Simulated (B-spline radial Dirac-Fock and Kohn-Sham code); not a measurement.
Scattering functions of No¹⁷⁺

System: nobelium as No¹⁷⁺, [Xe] 4f14 5d10 5f5 6s2.

The computed values come from a radial B-spline solver: Dirac-Fock densities. f₀ is the Fourier transform of the spherical electron density, S the Waller-Hartree incoherent function, and s = sin θ/λ. The electron scattering factor follows from the Mott-Bethe formula f_e = 0.023934 Å⁻¹·(Z − f₀)/s².

```csv
s (Å⁻¹),f₀,S,f_e (Å)
0,85.000,0.000,–
0.05,84.672,0.308,165.894
0.1,83.703,1.195,43.791
0.15,82.143,2.553,21.122
0.2,80.066,4.238,13.124
0.25,77.565,6.101,9.357
0.3,74.747,8.021,7.248
0.35,71.717,9.919,5.917
0.4,68.579,11.759,4.999
0.45,65.420,13.536,4.323
0.5,62.317,15.263,3.799
0.6,56.488,18.619,3.026
0.7,51.353,21.863,2.474
0.8,46.965,24.961,2.058
0.9,43.253,27.884,1.736
1,40.091,30.644,1.482
1.1,37.349,33.255,1.279
1.2,34.920,35.711,1.115
1.4,30.689,40.083,0.871
1.6,27.027,43.713,0.701
1.8,23.831,46.762,0.577
2,21.107,49.435,0.484
2.5,16.354,55.209,0.328
3,13.763,60.116,0.235
3.5,12.073,64.126,0.176
4,10.583,67.231,0.137
5,7.905,71.533,0.090
6,6.111,74.458,0.064
```

f₀ starts at the number of electrons, 85, and has fallen to half at s ≈ 0.92 Å⁻¹. The sum of ⟨r²⟩ over the electrons is 17.90 bohr². For an ion f_e diverges as s goes to zero, because of the net charge.
